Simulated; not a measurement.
Born–Oppenheimer molecular dynamics of BClF2H4Si (9 atoms, charge 0, multiplicity 1). It starts at the highest image of a converged band. Of that band: Neighbouring images differ by up to 2.2 eV, so the band resolves the path poorly. A vibrational analysis at the climbing image gives 2 clearly imaginary modes (1144i, 83i cm⁻¹): a point of higher order, so a lower path passes nearby.

Computed with RKS B3LYP-D4/6-31G* in the program.

```json
{
 "ensemble": "NVE (velocity Verlet)",
 "time step": "0.5 fs",
 "steps asked": "200",
 "starting velocities drawn for": "100 K",
 "seed": "4398"
}
```

Frames 2.5 fs apart, positions in Å, forces in eV/Å.

Velocities at 40 fs (Å/ps):

```
B -2.97 21.68 -20.71
F -5.09 16.39 0.66
Cl -0.57 2.44 0.35
F 1.40 2.90 6.13
Si 4.53 -18.65 1.31
H -3.51 -2.89 6.69
H -8.88 -82.30 7.75
H -11.40 -36.01 -13.75
H 18.92 -40.94 44.87
```

```xyz
9
Properties=species:S:1:pos:R:3:forces:R:3 time_fs=40 energy_less_start_eV=-1.967 T=2273
B 0.034 0.430 0.014 0.99 -1.00 3.13
F -0.077 0.657 1.378 -0.10 0.88 -2.49
Cl 1.588 0.425 -0.785 0.40 1.20 -0.45
F -0.922 -0.207 -0.577 -1.54 0.36 -0.74
Si 0.481 -2.615 0.858 1.22 0.75 -1.02
H -0.610 -2.903 -0.119 0.08 -0.08 0.29
H 1.823 -2.995 0.273 -0.46 -0.60 0.24
H 0.244 -3.083 2.216 -0.14 -0.34 0.40
H 0.815 -1.153 0.861 -0.47 -1.17 0.64
9
Properties=species:S:1:pos:R:3:forces:R:3 time_fs=42.5 energy_less_start_eV=-2.048 T=2363
B 0.029 0.481 -0.028 0.84 -0.97 4.40
F -0.090 0.699 1.375 0.16 0.61 -3.38
Cl 1.587 0.433 -0.785 0.49 1.08 -0.48
F -0.921 -0.200 -0.563 -1.63 0.20 -0.96
Si 0.494 -2.661 0.860 0.86 -0.84 -0.58
H -0.617 -2.912 -0.095 0.02 0.04 0.12
H 1.786 -3.216 0.299 -0.49 -0.21 0.17
H 0.211 -3.184 2.195 -0.16 -0.32 0.35
H 0.851 -1.277 0.990 -0.10 0.40 0.34
9
Properties=species:S:1:pos:R:3:forces:R:3 time_fs=45 energy_less_start_eV=-2.080 T=2399
B 0.029 0.527 -0.045 0.24 -1.44 4.49
F -0.102 0.743 1.361 0.32 0.57 -3.48
Cl 1.587 0.442 -0.785 0.53 1.00 -0.46
F -0.925 -0.191 -0.552 -1.16 0.46 -0.82
Si 0.508 -2.709 0.861 0.33 -2.23 0.31
H -0.623 -2.918 -0.064 -0.08 0.19 -0.10
H 1.721 -3.448 0.336 -0.38 0.24 0.07
H 0.169 -3.302 2.192 -0.07 -0.05 -0.17
H 0.881 -1.381 1.139 0.27 1.26 0.17
9
Properties=species:S:1:pos:R:3:forces:R:3 time_fs=47.5 energy_less_start_eV=-2.164 T=2491
B 0.030 0.565 -0.038 -0.38 -2.12 3.60
F -0.114 0.789 1.337 0.38 0.66 -2.90
Cl 1.587 0.452 -0.786 0.43 0.96 -0.38
F -0.933 -0.181 -0.543 -0.47 0.91 -0.53
Si 0.523 -2.761 0.863 0.08 -1.73 1.30
H -0.633 -2.913 -0.039 -0.05 0.34 -0.21
H 1.634 -3.667 0.377 -0.15 0.61 -0.06
H 0.123 -3.423 2.181 0.02 0.24 -0.52
H 0.925 -1.420 1.297 0.14 0.14 -0.32
9
Properties=species:S:1:pos:R:3:forces:R:3 time_fs=50 energy_less_start_eV=-2.174 T=2502
B 0.029 0.591 -0.011 -0.62 -2.73 1.65
F -0.124 0.838 1.304 0.31 0.87 -1.40
Cl 1.589 0.465 -0.788 0.18 0.91 -0.19
F -0.943 -0.169 -0.537 0.10 1.25 -0.21
Si 0.538 -2.818 0.868 -0.26 -0.93 1.80
H -0.644 -2.888 -0.025 0.17 0.43 -0.16
H 1.538 -3.849 0.413 0.17 0.78 -0.22
H 0.078 -3.531 2.140 0.01 0.37 -0.42
H 0.977 -1.450 1.435 -0.07 -0.95 -0.85
9
Properties=species:S:1:pos:R:3:forces:R:3 time_fs=52.5 energy_less_start_eV=-2.155 T=2482
B 0.025 0.602 0.024 -0.35 -3.24 -1.34
F -0.133 0.889 1.267 0.07 1.31 1.14
Cl 1.590 0.478 -0.790 -0.11 0.82 0.07
F -0.952 -0.152 -0.530 0.38 1.32 0.04
Si 0.553 -2.876 0.876 -0.72 -0.54 1.52
H -0.646 -2.838 -0.021 0.44 0.40 -0.05
H 1.452 -3.987 0.437 0.49 0.74 -0.38
H 0.034 -3.617 2.076 -0.13 0.28 0.03
H 1.025 -1.532 1.524 -0.06 -1.10 -1.02
9
Properties=species:S:1:pos:R:3:forces:R:3 time_fs=55 energy_less_start_eV=-2.192 T=2523
B 0.019 0.595 0.052 0.24 -3.46 -4.03
F -0.142 0.944 1.233 -0.23 1.90 3.59
Cl 1.592 0.493 -0.792 -0.34 0.66 0.28
F -0.959 -0.131 -0.524 0.33 1.04 0.10
Si 0.566 -2.935 0.887 -1.15 -0.70 0.76
H -0.621 -2.764 -0.020 0.58 0.29 -0.01
H 1.395 -4.081 0.438 0.68 0.59 -0.48
H -0.019 -3.687 2.014 -0.32 0.09 0.47
H 1.071 -1.675 1.555 0.22 -0.41 -0.70
9
Properties=species:S:1:pos:R:3:forces:R:3 time_fs=57.5 energy_less_start_eV=-2.381 T=2732
B 0.015 0.569 0.059 0.83 -2.59 -3.86
F -0.151 1.005 1.210 -0.23 1.89 3.60
Cl 1.593 0.510 -0.793 -0.44 0.43 0.39
F -0.966 -0.107 -0.518 -0.17 0.38 -0.16
Si 0.577 -2.996 0.900 -1.64 -1.55 0.01
H -0.563 -2.673 -0.020 0.53 0.13 -0.05
H 1.378 -4.139 0.411 0.64 0.46 -0.45
H -0.090 -3.751 1.978 -0.28 0.07 0.46
H 1.131 -1.840 1.546 0.77 0.79 0.06
9
Properties=species:S:1:pos:R:3:forces:R:3 time_fs=60 energy_less_start_eV=-2.666 T=3045
B 0.015 0.529 0.046 1.37 -0.32 -0.98
F -0.162 1.072 1.198 0.11 0.79 1.31
Cl 1.593 0.527 -0.794 -0.41 0.16 0.37
F -0.974 -0.082 -0.512 -1.09 -0.56 -0.73
Si 0.584 -3.061 0.913 -1.66 -1.68 -0.05
H -0.474 -2.575 -0.023 0.38 -0.02 -0.08
H 1.398 -4.170 0.358 0.37 0.38 -0.30
H -0.177 -3.809 1.967 0.04 0.27 0.06
H 1.235 -1.963 1.539 0.89 0.97 0.39
9
Properties=species:S:1:pos:R:3:forces:R:3 time_fs=62.5 energy_less_start_eV=-2.747 T=3135
B 0.023 0.488 0.027 1.66 2.08 1.75
F -0.171 1.141 1.190 0.50 -0.63 -0.86
Cl 1.593 0.544 -0.794 -0.28 -0.10 0.28
F -0.985 -0.059 -0.509 -1.90 -1.29 -1.21
Si 0.588 -3.128 0.926 -0.64 -0.36 0.34
H -0.362 -2.478 -0.030 0.25 -0.22 0.02
H 1.439 -4.177 0.288 -0.01 0.30 -0.05
H -0.261 -3.852 1.960 0.37 0.38 -0.28
H 1.387 -2.035 1.552 0.04 -0.17 0.01
9
Properties=species:S:1:pos:R:3:forces:R:3 time_fs=65 energy_less_start_eV=-2.522 T=2887
B 0.039 0.458 0.017 0.90 3.39 2.83
F -0.180 1.208 1.179 0.79 -1.68 -1.96
Cl 1.591 0.561 -0.794 -0.08 -0.29 0.18
F -1.002 -0.039 -0.509 -1.62 -1.35 -1.07
Si 0.591 -3.197 0.940 0.58 0.99 0.12
H -0.235 -2.395 -0.035 0.14 -0.45 0.22
H 1.480 -4.167 0.214 -0.34 0.12 0.18
H -0.324 -3.873 1.939 0.43 0.24 -0.28
H 1.541 -2.115 1.565 -0.80 -0.96 -0.21
9
Properties=species:S:1:pos:R:3:forces:R:3 time_fs=67.5 energy_less_start_eV=-2.282 T=2622
B 0.060 0.446 0.022 -0.87 3.65 2.52
F -0.185 1.270 1.163 0.98 -2.29 -2.28
Cl 1.590 0.578 -0.793 0.14 -0.42 0.11
F -1.024 -0.024 -0.512 -0.26 -0.90 -0.38
Si 0.594 -3.263 0.954 1.50 1.84 -0.56
H -0.100 -2.338 -0.028 -0.06 -0.58 0.36
H 1.502 -4.151 0.150 -0.50 -0.20 0.28
H -0.362 -3.881 1.902 0.16 -0.08 0.01
H 1.650 -2.249 1.569 -1.09 -1.00 -0.05
```

Of the whole run (100 fs, mean temperature of the second half 2687 K): The conserved energy stayed within 0.21 meV per atom of its start (net change -0.035 meV per atom), so the integration is sound. The kinetic energy rose, since the run started high on the potential surface and went downhill. It ends in pieces (BClF2 + H4Si), so much of that is their flight and rotation, not heat. A run of 0.1 ps of so small a system gives no equilibrium averages. The orbitals stay closed-shell, which can raise the energy where a bond breaks towards radicals; this wasn't checked here.

Run time: 11 min on 2 threads of Intel(R) Xeon(R) Platinum 8175M CPU @ 2.50GHz (Skylake/Cascade Lake) (shared host), peak memory 0.21 GiB.
